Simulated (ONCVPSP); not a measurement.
Cutoff test, boron (B), ONCV

ONCVPSP 4.0.1 input, shortened (lines: element, Z, core and valence counts, functional; n l f; lmax; l rc ep ncon nbas qcut; lloc lpopt rc5 dvloc0; l nproj debl; icmod fcfact rcfact), PBE, scalar-relativistic:

```
  B 5.00    1    2        4      upf
    1    0    2.00
    2    0    1.50
    2    1    1.50
    2
    0    1.10    0.00    5    8    4.90
    1    2.75    0.00    4    8    6.00
    2    2.10    0.07    3    6    4.70
    0    5    1.10    0.00
    0    0    1.30
    1    2    1.10
    2    2    2.00
    3    5.00    1.25
```

Problem. For each optimised wave give the share of its norm inside rc, the residual kinetic energy above qcut (Ha) and the cutoffs (Ha) for errors of 10, 1, 0.1 and 0.01 mHa per electron.

Solution.

| wave | norm inside rc | residual KE | 10 mHa | 1 mHa | 0.1 mHa | 0.01 mHa |
| --- | --- | --- | --- | --- | --- | --- |
| 2s | 0.139 | 2.2e-03 | 6.8 | 52.0 | 124.3 | 144.5 |
| 2p | 0.719 | 1.7e-09 | 6.1 | 8.8 | 11.1 | 13.1 |
| p projector 2 | 0.249 | 1.0e-07 | 7.7 | 10.7 | 13.1 | 15.2 |
| d projector 1 | 0.002 | 5.9e-08 | 0.3 | 0.9 | 2.6 | 5.2 |
| d projector 2 | 0.361 | 1.4e-03 | 6.8 | 11.6 | 22.3 | 39.7 |

The occupied waves need 52 Ha and 124 Ha for 1 and 0.1 mHa. Rows with under 1 % of the norm inside rc give no meaningful cutoff.

Cost: the ONCVPSP run behind this took 2.2 s (wall time) on one thread (processor not recorded).
